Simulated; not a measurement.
Values are calculated unless marked as measured or tabulated.
All-electron atom: U in [Rn] 5f4 6d1 7s1 (not the ground configuration).

Level of theory: Dirac Kohn-Sham, PBEsol, spin-unpolarised, spherical densities, finite nucleus; open shells fill j = l - 1/2 first; Fermi nuclear charge, rms radius 5.8571 fm (a radial shooting solver on a logarithmic mesh with Libxc functionals).

Energy parts (Ry):
total: -56115.9206
kinetic: 68606.0073
electron-nucleus: -144752.2329
Hartree: 20973.6743
exchange-correlation: -943.3692

Orbitals (lengths in bohr, moments of r in powers of bohr; r(90%) holds 90 % of the orbital's charge):
| orbital | occ. | eigenvalue (Ry) | <r^4> | r(90%) |
|---|---|---|---|---|
| 1s1/2 | 2 | -8496.744 | 1.965e-07 | 0.0253 |
| 2s1/2 | 2 | -1586.758 | 0.00002666 | 0.0895 |
| 2p1/2 | 2 | -1531.858 | 0.00001521 | 0.0775 |
| 2p3/2 | 4 | -1250.744 | 0.00002872 | 0.0910 |
| 3s1/2 | 2 | -400.2567 | 0.0009482 | 0.217 |
| 3p1/2 | 2 | -374.8953 | 0.0008026 | 0.209 |
| 3p3/2 | 4 | -310.1351 | 0.001275 | 0.235 |
| 3d3/2 | 4 | -269.2902 | 0.0008074 | 0.210 |
| 3d5/2 | 6 | -256.1411 | 0.0009219 | 0.217 |
| 4s1/2 | 2 | -101.6649 | 0.01927 | 0.459 |
| 4p1/2 | 2 | -90.16653 | 0.01959 | 0.462 |
| 4p3/2 | 4 | -73.27805 | 0.02988 | 0.513 |
| 4d3/2 | 4 | -54.78031 | 0.03140 | 0.521 |
| 4d5/2 | 6 | -51.67250 | 0.03529 | 0.537 |
| 4f5/2 | 6 | -27.35777 | 0.03780 | 0.546 |
| 4f7/2 | 8 | -26.54827 | 0.04001 | 0.554 |
| 5s1/2 | 2 | -22.29717 | 0.3502 | 0.944 |
| 5p1/2 | 2 | -17.82227 | 0.4214 | 0.990 |
| 5p3/2 | 4 | -13.82705 | 0.6507 | 1.10 |
| 5d3/2 | 4 | -7.25006 | 1.126 | 1.27 |
| 5d5/2 | 6 | -6.66004 | 1.285 | 1.31 |
| 6s1/2 | 2 | -3.24533 | 8.938 | 2.12 |
| 6p1/2 | 2 | -1.97805 | 15.23 | 2.43 |
| 6p3/2 | 4 | -1.35837 | 27.82 | 2.82 |
| 7s1/2 | 1 | -0.26133 | 711.9 | 6.37 |
| 6d3/2 | 1 | -0.10741 | 622.7 | 6.03 |
| 6d5/2 | 0 | -0.08185 | 939.9 | 6.67 |
| 5f5/2 | 4 | -0.02385 | 94.81 | 2.94 |

The highest occupied level is 5f5/2 at -0.325 eV. The configuration is held as typed, so some empty levels lie below it. Summed over all electrons, <r^2> = 101.8 bohr^2, which gives a Langevin (diamagnetic) susceptibility term of -80.6 x 10^-6 cm^3/mol.

Time and hardware: the run behind this took 0.28 s of wall time on one thread of Intel Xeon 6975P-C. The host was shared with other jobs.
